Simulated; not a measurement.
Species: Es19+. Configuration: [Hg]. Calculated with a radial shooting solver on a logarithmic mesh with Libxc functionals: non-relativistic Kohn-Sham, LB94 model potential, spin-polarised, spherical densities, point nucleus; relativity is left out, which matters for an element this heavy.

Unscreened Slater integrals over Kohn-Sham orbitals (eV). They are taken over the spin-up orbitals. Empty in this configuration: 6p.

\begin{tabular}{lr}
integral & value \\ \hline
F0(6s,6s) & 20.989 \\
F0(6s,5d) & 24.621 \\
G2(6s,5d) & 2.9010 \\
F0(6s,5p) & 24.914 \\
G1(6s,5p) & 2.3427 \\
F0(6s,5s) & 25.043 \\
G0(6s,5s) & 1.6632 \\
F0(6s,6p) & 20.580 \\
G1(6s,6p) & 14.280 \\
F0(5d,5d) & 34.470 \\
F2(5d,5d) & 18.374 \\
F4(5d,5d) & 12.668 \\
F0(5d,5p) & 35.419 \\
F2(5d,5p) & 18.941 \\
G1(5d,5p) & 24.067 \\
G3(5d,5p) & 15.363 \\
F0(5d,5s) & 35.841 \\
G2(5d,5s) & 18.769 \\
F0(5d,6p) & 23.915 \\
F2(5d,6p) & 9.1578 \\
G1(5d,6p) & 2.4286 \\
G3(5d,6p) & 2.5465 \\
F0(5p,5p) & 36.481 \\
F2(5p,5p) & 19.732 \\
F0(5p,5s) & 36.950 \\
G1(5p,5s) & 25.681 \\
F0(5p,6p) & 24.191 \\
F2(5p,6p) & 8.8144 \\
G0(5p,6p) & 1.6548 \\
G2(5p,6p) & 2.3291 \\
F0(5s,5s) & 37.446 \\
F0(5s,6p) & 24.312 \\
G1(5s,6p) & 2.2281 \\
F0(6p,6p) & 20.204 \\
F2(6p,6p) & 11.020 \\
\end{tabular}

The calculation behind this took 0.32 s of wall time on one thread (processor not recorded).
